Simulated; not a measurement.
Reactions of C$_{2}$H$_{5}$ClF$_{2}$Si, SMILES `FC(F)(Cl)C[SiH3]`.

Gas-phase electronic energies from the program, PBE0-D4/def2-TZVP geometries. CCSD(T)/CBS is the MP2 limit (def2-TZVPP, def2-QZVPP) plus CCSD(T) − MP2 in def2-TZVPP, frozen cores. This one scheme is used for every species. Functionals use def2-TZVPP. B3LYP here is the variant with VWN-RPA as its local correlation; programs differ in this. Elements past krypton have def2 core potentials. For Te outer-core shells are correlated without core-valence functions, which leaves a few kJ/mol of doubt a bond. One conformer a species, not always the lowest.

| reaction | CCSD(T)/CBS(def2) (kcal/mol) |
| --- | --- |
| `FC(F)(Cl)C[SiH3]` → `CC(F)(F)Cl` + `[SiH2]` | ? |
| `FC(F)(Cl)C[SiH3]` → `F[C@@H]([SiH3])[C@@H](F)Cl` | 16.2 |
| `FC(F)(Cl)C[SiH3]` + `BO` → `BOC[SiH3]` + `FC(F)Cl` | 21.0 |
| `FC(F)(Cl)C[SiH3]` + `OC[SiH2]O` → `OC[SiH2]O[SiH3]` + `CC(F)(F)Cl` | ? |
| `FC(F)(Cl)C[SiH3]` + `CB(C)S` → `CB(S)C[SiH3]` + `CC(F)(F)Cl` | -5.0 |
| `FC(F)(Cl)C[SiH3]` + H–F → `FC(F)(F)Cl` + `C[SiH3]` | 6.3 |
| `FC(F)(Cl)C[SiH3]` + `C#COC` → `COC#C[SiH3]` + `CC(F)(F)Cl` | -13.8 |
| `FC(F)(Cl)C[SiH3]` + `CC[TeH]` → `CC[Te][SiH3]` + `CC(F)(F)Cl` | -17.3 |
| `FC(F)(Cl)C[SiH3]` → `FC[SiH](F)CCl` | -41.9 |
| `FC(F)(Cl)C[SiH3]` + `C=NCS` → `C=NCS[SiH3]` + `CC(F)(F)Cl` | ? |

Q: Fill in the missing values. (An estimate is asked.)

A: Computed: `FC(F)(Cl)C[SiH3]` → `CC(F)(F)Cl` + `[SiH2]`: +53.6 kcal/mol; `FC(F)(Cl)C[SiH3]` + `OC[SiH2]O` → `OC[SiH2]O[SiH3]` + `CC(F)(F)Cl`: -29.0 kcal/mol; `FC(F)(Cl)C[SiH3]` + `C=NCS` → `C=NCS[SiH3]` + `CC(F)(F)Cl`: -16.8 kcal/mol.

Largest T1 diagnostic: 0.014, for `[SiH2]`.

Wall-clock times of runs on species here (2 to 14 atoms): PBE0-D4/def2-TZVPP single point (21 runs), 0.15 to 6 s each; PBE0-D4/def2-TZVP relaxation (21 runs), 0.76 to 69 s each; MP2/def2-QZVPP single point (16 runs), 8 to 42 s each; CCSD(T)/def2-TZVPP single point (21 runs), 0.25 s to 15 min each. They ran on 2 to 4 threads of various Arm Neoverse and Intel Xeon processors (where recorded). Some hosts were shared with other jobs. The program was a development build.
